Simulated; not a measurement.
`C#Cc1ccc(C#Cc2ccc(C#Cc3ccccc3)cc2)cc1`. Total charge 0; triplet. Geometry r2SCAN-D4/def2-SVP, that of the neutral singlet; atoms count from 1.

```xyz
38

C    -8.6093    0.7556   -5.6875
C    -7.5951    0.6659   -5.0183
C    -6.4091    0.5608   -4.2354
C    -6.4650    0.6590   -2.8279
C    -5.3087    0.5562   -2.0644
C    -4.0537    0.3524   -2.6809
C    -2.8690    0.2478   -1.8986
C    -1.8511    0.1596   -1.2236
C    -0.6668    0.0570   -0.4406
C    -0.2214   -1.1975    0.0327
C     0.9350   -1.2972    0.7966
C     1.6892   -0.1464    1.1179
C     2.8740   -0.2490    1.9003
C     3.8935   -0.3397    2.5721
C     5.0797   -0.4431    3.3562
C     5.0203   -0.3437    4.7635
C     6.1835   -0.4453    5.5256
C     7.4204   -0.6478    4.9040
C     7.4896   -0.7485    3.5103
C     6.3328   -0.6482    2.7384
C     1.2435    1.1079    0.6442
C     0.0872    1.2080   -0.1197
C    -3.9990    0.2533   -4.0893
C    -5.1556    0.3561   -4.8525
H    -9.5032    0.8359   -6.2778
H    -7.4320    0.8167   -2.3437
H    -5.3593    0.6334   -0.9755
H    -0.7992   -2.0928   -0.2103
H     1.2729   -2.2715    1.1586
H     4.0516   -0.1856    5.2445
H     6.1246   -0.3666    6.6151
H     8.3303   -0.7284    5.5058
H     8.4546   -0.9072    3.0200
H     6.3815   -0.7263    1.6492
H     1.8212    2.0031    0.8876
H    -0.2508    2.1823   -0.4814
H    -3.0322    0.0952   -4.5736
H    -5.1050    0.2787   -5.9414
```

Single mean-field runs in def2-TZVP are fitted with def2-universal-jkfit. At PBE0-D4/def2-TZVP a singlet of charge 0 lies 3.00 eV below the triplet at the same geometry.

Estimate the Mulliken populations of the heavy atoms from the PBE0/def2-TZVP orbitals of the program.


```tsv
atom	charge (e)	spin (α − β)
C1	-0.12	0.01
C2	0.02	0.00
C3	0.01	0.01
C4	-0.19	0.00
C5	-0.18	0.03
C6	0.00	-0.06
C7	0.09	0.47
C8	0.12	-0.18
C9	0.05	0.53
C10	-0.21	0.09
C11	-0.21	0.10
C12	0.05	0.54
C13	0.10	-0.17
C14	0.11	0.48
C15	0.02	-0.06
C16	-0.19	0.03
C17	-0.14	0.00
C18	-0.09	0.01
C19	-0.14	0.00
C20	-0.19	0.03
C21	-0.21	0.09
C22	-0.21	0.09
C23	-0.18	0.03
C24	-0.19	0.00
```
Mulliken values and Mayer orders depend strongly on the basis.

Where does the spin sit?

Summed by element: C 2.02, H -0.02, of 2 unpaired in all. Largest on single atoms: C12 0.54, C9 0.53, C14 0.48.

And the Mayer bond orders between bonded heavy atoms (over 0.3)?

C1–C2 2.68 (1.22 Å); C2–C3 1.15 (1.42 Å); C3–C4 1.35 (1.41 Å); C3–C24 1.35 (1.41 Å); C4–C5 1.44 (1.39 Å); C5–C6 1.34 (1.41 Å); C6–C7 1.10 (1.42 Å); C6–C23 1.34 (1.41 Å); C7–C8 2.41 (1.22 Å); C8–C9 1.26 (1.42 Å); C9–C10 1.08 (1.41 Å); C9–C22 1.08 (1.41 Å); C10–C11 1.71 (1.39 Å); C11–C12 1.09 (1.41 Å); C12–C13 1.26 (1.42 Å); C12–C21 1.09 (1.41 Å); C13–C14 2.39 (1.22 Å); C14–C15 1.06 (1.43 Å); C15–C16 1.37 (1.41 Å); C15–C20 1.37 (1.41 Å); C16–C17 1.46 (1.39 Å); C17–C18 1.41 (1.40 Å); C18–C19 1.41 (1.40 Å); C19–C20 1.46 (1.39 Å); C21–C22 1.71 (1.39 Å); C23–C24 1.44 (1.39 Å).
